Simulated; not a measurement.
Species: Ti+. Configuration: [Ar] 3d2 4s0.5 4p0.5 (fractional occupations, a model configuration). Method: scalar-relativistic Kohn-Sham, SCAN, spin-polarised, spherical densities, finite nucleus; open shells are filled with parallel spins first; meta-GGA in the generalised Kohn-Sham scheme; Fermi nuclear charge, rms radius 3.5921 fm; computed with a radial shooting solver on a logarithmic mesh with Libxc functionals.

Normalised radial functions P(r) = r R(r), r in bohr:

r	3s down	4s up	4p up
0.007785	0.1466	0.0450	0.0019
0.0103	0.1822	0.0559	0.0032
0.01352	0.2208	0.0678	0.0053
0.01775	0.2605	0.0800	0.0087
0.0233	0.2962	0.0909	0.0141
0.03058	0.3192	0.0979	0.0223
0.04014	0.3166	0.0970	0.0344
0.05268	0.2725	0.0833	0.0516
0.06915	0.1710	0.0519	0.0740
0.09076	0.0043	0.0005	0.1006
0.1191	-0.2133	-0.0664	0.1268
0.1564	-0.4331	-0.1334	0.1434
0.2069	-0.5693	-0.1731	0.1365
0.2716	-0.5080	-0.1497	0.0917
0.3565	-0.1980	-0.0477	0.0043
0.4679	0.3063	0.1114	-0.1119
0.6142	0.8187	0.2550	-0.2160
0.8061	1.0974	0.2858	-0.2508
1.058	1.0233	0.1467	-0.1740
1.389	0.6996	-0.1244	0.0095
1.823	0.3487	-0.4223	0.2525
2.393	0.1193	-0.6081	0.4695
3.166	0.0244	-0.6071	0.5753
4.156	0.0029	-0.4375	0.5104
5.455	0.0002	-0.2184	0.3264
7.16	0.0000	-0.0683	0.1450
9.398	0.0000	-0.0123	0.0411
12.34	0.0000	-0.0011	0.0067

3s down: eigenvalue -71.383 eV, 2 radial nodes at r = 0.0913, 0.400 bohr, <r> = 1.01 bohr, 90 % of the charge inside 1.51 bohr. 4s up: eigenvalue -11.533 eV, 3 radial nodes at r = 0.0910, 0.389, 1.24 bohr, <r> = 3.16 bohr, 90 % of the charge inside 4.64 bohr. 4p up: eigenvalue -7.402 eV, 2 radial nodes at r = 0.360, 1.37 bohr, <r> = 3.77 bohr, 90 % of the charge inside 5.57 bohr.

Empty levels of this run are not shown, since the potential may be unsettled where no density lies.

Cost: the calculation behind this needed 0.24 s of wall time on one thread of Arm Neoverse N1. The host was shared with other jobs.
